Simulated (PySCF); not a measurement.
## [Cm(NH)2]− at several levels of theory

Computed with PySCF 2.14.0 (density fitting, no spin-orbit coupling) at the geometry relaxed with PBE0:

```xyz
5
[Cm(NH)2]− (octet)
Cm    0.0000    0.0000    0.0000
N     0.0000    0.0000    2.0992
H     0.0000    0.0000    3.1263
N     0.0000    0.0000   -2.0992
H     0.0000    0.0000   -3.1263
```

```tsv
level	basis	state	HOMO (eV)	gap (eV)	charge on Cm1 (e)	population of f-type functions on Cm1 (core shells left out)	dipole about the centre of mass (D)	largest force component (eV/Å)
PBE0	Cm Stuttgart RSC 1997 with ECP60, N def2-SVP, H def2-SVP	octet	0.36	1.02	0.12	7.60	0.00	0.00
wB97X	the same	octet	-1.31	3.60	0.19	7.66	0.00	0.33
PBE0	Cm Stuttgart RSC 1997 with ECP60, N def2-TZVP, H def2-TZVP	octet	0.34	1.12	0.79	7.41	0.00	0.20
```

HOMO and gap are taken over both spins. Charges are Mulliken's, which hang on the basis. The relaxation used the grid (50, 194), these runs (75, 302) or, all-electron (x2c bases, spin-free X2C Hamiltonian), (99, 590).

Q: What does PBE0 with Cm cc-pVDZ-X2C, N x2c-SVPall, H x2c-SVPall give here?

A: state octet, HOMO (eV) 0.34, gap (eV) 1.46, charge on Cm1 (e) -0.28, population of f-type functions on Cm1 (core shells left out) 7.21, dipole about the centre of mass (D) 0.00, largest force component (eV/Å) 0.22. Time: 35 s on 4 threads of Arm Neoverse V1 (shared host), from free ions and atoms.

A run from another start found a lower state at the relaxed geometry, so the relaxed state isn't the lowest. No frequency check is given that shows the relaxed geometry to be a minimum. Open shells may have lower solutions than the one found.

The highest filled level of some runs lies above zero, as often for anions with such functionals and bases.

Some runs are spin-contaminated.
